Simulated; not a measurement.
The iridium ion Ir+, 76 electrons, occupied as [Xe] 4f14 5d7 6s1. All-electron calculation, Dirac Kohn-Sham, AM05, spin-unpolarised, spherical densities, finite nucleus; open shells fill j = l - 1/2 first; Fermi nuclear charge, rms radius 5.4032 fm. Program: a radial shooting solver on a logarithmic mesh with Libxc functionals.

Spin-orbit splittings of the eigenvalues, e(l+1/2) - e(l-1/2), with zeta = 2 splitting/(2l+1) and mean radii in bohr:

shell,occ.,splitting (eV),zeta (eV),<r> j=l-1/2,<r> j=l+1/2
2p,6,1625,1084,0.06019,0.06850
3p,6,355.8,237.2,0.1802,0.1955
3d,10,76.97,30.79,0.1705,0.1752
4p,6,84.36,56.24,0.4268,0.4607
4d,10,15.67,6.267,0.4721,0.4834
4f,14,3.122,0.8921,0.5315,0.5392
5p,6,13.65,9.101,1.065,1.165
5d,7,1.269,0.5075,1.636,1.702

Timing: the calculation behind this took 0.21 s of wall time on one thread (processor not recorded).
